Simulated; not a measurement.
Reactions of ClH7N2Si2, SMILES `N[Si](N)([SiH3])Cl`.

Gas-phase electronic energies from the program, PBE0-D4/def2-TZVP geometries. CBS: MP2 limit from def2 TZ/QZ plus the TZ coupled-cluster correction, frozen cores. This one scheme is used for every species, atoms too. DFT in def2-TZVPP. Open shells (•) are unrestricted, without spin–orbit coupling. Spin–orbit coupling would lower the free atoms: a little for Cl, Si. Each species was taken in one conformer, which may not be the lowest.

```tsv
reaction	MP2/CBS(def2) (kcal/mol)	r2SCAN-D4 (kcal/mol)	CCSD/CBS(def2) (kcal/mol)	PBE0-D4 (kcal/mol)
`N[Si](N)([SiH3])Cl` + `CO[SiH](Cl)Cl` → `CO[Si]([SiH3])(Cl)Cl` + `N[SiH](N)Cl`	-1.6	-1.2	-1.5	-1.3
`N[Si](N)([SiH3])Cl` + H₂O → `N[Si](N)(O)[SiH3]` + HCl	2.9	1.4	1.2	2.5
`N[Si](N)([SiH3])Cl` + NH₃ → `N[Si](N)(N)Cl` + SiH₄	-17.9	-16.0	-17.4	-14.2
`N[Si](N)([SiH3])Cl` + `C[SiH](O)S` → `C[SiH](S)O[SiH3]` + `N[SiH](N)Cl`	-27.8	-24.2	-27.3	-21.7
`N[Si](N)([SiH3])Cl` → `N[SiH3]` + `N[Si]Cl`	37.5	38.8	34.8	38.9
`N[Si](N)([SiH3])Cl` + `CN[SiH2]O` → `CN([SiH3])[SiH2]O` + `N[SiH](N)Cl`	-15.9	-12.0	-14.4	-10.3
`N[Si](N)([SiH3])Cl` → Cl• + 7 H• + 2 N• + 2 Si•	957.4	944.8	936.6	942.1
`N[Si](N)([SiH3])Cl` + `O[SiH2][SiH3]` → `[SiH3]O[SiH2][SiH3]` + `N[SiH](N)Cl`	-28.2	-24.7	-27.9	-22.2
`N[Si](N)([SiH3])Cl` + CH₄ → `C[Si](N)(N)[SiH3]` + HCl	30.8	30.5	29.5	29.5
`N[Si](N)([SiH3])Cl` + `[AlH3]` → `N[Si](N)([AlH2])[SiH3]` + HCl	34.3	31.5	32.1	29.2
```

**Question.** Give the CCSD(T)/CBS values in the same order. (Best estimate.)

**Answer.** The calculation gave: -1.5, 1.6, -16.6, -26.2, 35.4, -14.1, 949.9, -26.7, 29.4, 31.5 kcal/mol.

Largest T1 diagnostic: 0.013, for `N[Si]Cl`.

Wall-clock times of runs on species here (2 to 15 atoms): PBE0-D4/def2-TZVPP single point (22 runs), 0.2 to 19 s each on 2 to 4 threads, plus one NVIDIA H100 GPU for 3 of the runs; PBE0-D4/def2-TZVP vibrational analysis (16 runs), 0.8 s to 3.4 min each on 2 to 4 threads. They ran on various AMD EPYC and Arm Neoverse processors (where recorded). Some hosts and some GPUs were shared with other jobs. The program was a development build.
